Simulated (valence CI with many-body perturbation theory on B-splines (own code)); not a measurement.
**Which ion has this spectrum?**

A relativistic CI+MBPT calculation for an atom or ion with 6 electrons gives these levels (Ry):

| J | Parity | E | g |
| --- | --- | --- | --- |
| 0 | even | 0.0 |  |
| 1 | even | 639.6 | 1.43 |
| 2 | even | 640.5 | 1.08 |
| 2 | odd | 680.0 | 1.42 |
| 1 | odd | 691.3 | 1.09 |
| 2 | even | 1287.6 | 1.25 |
| 0 | even | 1295.8 |  |
| 2 | odd | 1317.9 | 1.51 |
| 3 | odd | 1320.8 | 1.24 |
| 0 | odd | 1331.3 |  |
| 2 | odd | 1333.8 | 0.99 |
| 1 | odd | 1333.9 | 1.27 |
| 1 | odd | 1334.3 | 1.21 |
| 2 | even | 1376.6 | 1.26 |

The energies are calculated, and their last digits are not significant.

Q: Which is it?
A. Bh101+
B. Hs102+
C. Db99+
D. Rf98+

A: A. Bh101+, ground level (2s^2 2p1/2^2) J=0.

Time and hardware: the calculation behind this needed 2.7 min (wall time) on one thread of Arm Neoverse V2. The host was shared, so the time is rough.
